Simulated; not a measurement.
Reactions of C3H2F4, SMILES `FC=C(F)C(F)F`.

Program: an electronic-structure code. Geometries: PBE0-D4/def2-TZVP. ΔE: electronic, gas phase. CCSD(T)/CBS adds triple-zeta CCSD(T) − MP2 to the extrapolated MP2 energy (def2 sets, frozen cores). This one scheme is used for every species. Double bonds are as drawn, so ΔE can hold a change between cis and trans. DFT in def2-TZVPP. def2 core potentials past Kr. For I outer-core shells are correlated without core-valence functions, which leaves a few kJ/mol of doubt a bond. Each species was taken in one conformer, which may not be the lowest.

```
                                                 reaction  CCSD/CBS(def2) (eV)  RPA@PBE/def2-TZVPP (eV)
             `F/C=C(\F)C(F)F` + HI → `F/C=C(/F)I` + `FCF`                 0.35                     0.34
`F/C=C(\F)C(F)F` + `O[SiH3]` → `FC(F)O[SiH3]` + `F/C=C/F`                -0.04                    -0.06
      `F/C=C(\F)C(F)F` + `CCF` → `CC(F)C(F)F` + `F/C=C/F`                -0.11                    -0.11
                `F/C=C(\F)C(F)F` + H₂ → `F/C=C/F` + `FCF`                -0.50                    -0.45
        `F/C=C(\F)C(F)F` + `CF` → `FC/C=C(/F)C(F)F` + H–F                -0.70                    -0.59
```

Question: Give the CCSD(T)/CBS values in the same order. (An estimate is asked.)

Answer: the program gave: 0.31, -0.03, -0.11, -0.44, -0.72 eV.

Largest T1 diagnostic: 0.012, for `F/C=C(\F)C(F)F`.

Wall times of runs on species here (2 to 12 atoms): PBE0-D4/def2-TZVPP single point (13 runs), 0.05 to 4.9 s each; PBE0-D4/def2-TZVP vibrational analysis (13 runs), 0.15 s to 3.5 min each. They ran on 2 to 8 threads of various Arm Neoverse and Intel Xeon processors (where recorded). Some hosts were shared, and the program was a development build.
